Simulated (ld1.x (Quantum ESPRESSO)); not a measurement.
**Pm (Z = 61): what ld1.x (Quantum ESPRESSO) 7.5 does with a changed input**

Command:

```bash
ld1.x < Pm.in > Pm.out
```

Input:

```
&input
   title='Pm', zed=61., rel=2, dft='PBE', iswitch=3,
   config='[Xe] 4f5 5d0 6s2 6p0', rel_dist='average',
   nld=7, rlderiv=4.25, eminld=-4.0, emaxld=5.0, deld=0.02
 /
 &inputp
   pseudotype=2, tm=.true., lloc=3,
   nlcc=.true.,
   file_pseudopw='Pm.UPF', file_wfcaegen='ae.wfc', file_wfcncgen='nc.wfc', file_beta='beta', file_chi='chi'
 /
4
6S  1  0   2.00   0.00  3.90  3.90  0.0
5P  2  1   6.00   0.00  2.35  2.35  0.0
5D  3  3   0.00   0.00  2.80  2.80  0.0
4F  4  3   5.00   0.00  1.50  1.50  0.0
 &test
   configts(1)='4f5 5p6 5d0 6s2 6p0'
 /
```

Output:

```
Program LD1 v.7.5

 %%%%%%%%%%%%%%%%%%%%%%%%%%%%%%%%%%%%%%%%%%%%%%%%%%%%%%%%%%%%%%%%%%%%%%%%%%%%%%
     Error in routine read_psconfig (3):
     ps-label wrong?
 %%%%%%%%%%%%%%%%%%%%%%%%%%%%%%%%%%%%%%%%%%%%%%%%%%%%%%%%%%%%%%%%%%%%%%%%%%%%%%

     stopping ...
```

**Question.** This input was made by a single change from one that runs to its end. What was changed?

**Answer.** The change: angular momentum of 5D typed wrongly. The program refuses the input: "read_psconfig: ps-label wrong?".
